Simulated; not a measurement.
Values are calculated unless marked as measured or tabulated.
Ag III, 45 electrons, occupied as [Kr] 4d9.

Level of theory: Dirac Kohn-Sham, B86b exchange with PBE correlation, spin-unpolarised, spherical densities, point nucleus; open shells fill j = l - 1/2 first (a radial shooting solver on a logarithmic mesh with Libxc functionals).

Energy parts (eV):
| part | energy |
|---|---|
| total | -144677.586 |
| kinetic | 151416.533 |
| electron-nucleus | -349852.337 |
| Hartree | 57824.927 |
| exchange-correlation | -4066.710 |

Orbitals (lengths in bohr, moments of r in powers of bohr; <r^-3> diverges for s and p1/2):
| orbital | occ. | eigenvalue (eV) | <r^-3> |
|---|---|---|---|
| 1s1/2 | 2 | -25341.55 | - |
| 2s1/2 | 2 | -3749.555 | - |
| 2p1/2 | 2 | -3485.894 | - |
| 2p3/2 | 4 | -3310.523 | 3496 |
| 3s1/2 | 2 | -706.0332 | - |
| 3p1/2 | 2 | -601.1687 | - |
| 3p3/2 | 4 | -570.2193 | 627.4 |
| 3d3/2 | 4 | -384.6492 | 96.36 |
| 3d5/2 | 6 | -378.4174 | 90.71 |
| 4s1/2 | 2 | -117.5473 | - |
| 4p1/2 | 2 | -84.4838 | - |
| 4p3/2 | 4 | -79.3522 | 104.0 |
| 4d3/2 | 4 | -29.2622 | 9.818 |
| 4d5/2 | 5 | -28.6456 | 9.129 |
| 5s1/2 | 0 | -20.7856 | - |
| 5p1/2 | 0 | -14.6287 | - |
| 5p3/2 | 0 | -14.1784 | 9.189 |

The highest occupied level is 4d5/2 at -28.646 eV. Summed over all electrons, <r^2> = 29.98 bohr^2, which gives a Langevin (diamagnetic) susceptibility term of -23.7 x 10^-6 cm^3/mol. For comparison, the ionisation energy in NIST's Atomic Spectra Database is 34.8 eV (semi-empirical). In exact Kohn-Sham theory the highest level is minus the ionisation energy, but local and semilocal functionals leave it too shallow, through self-interaction and a potential that decays too fast; potentials with the right tail come closer.

Beside tabulated values, note that spin-unpolarised runs miss the spin-polarisation part of the exchange energy of open shells.

Time and hardware: the calculation behind this took 0.12 s (wall time) on one thread (processor not recorded).
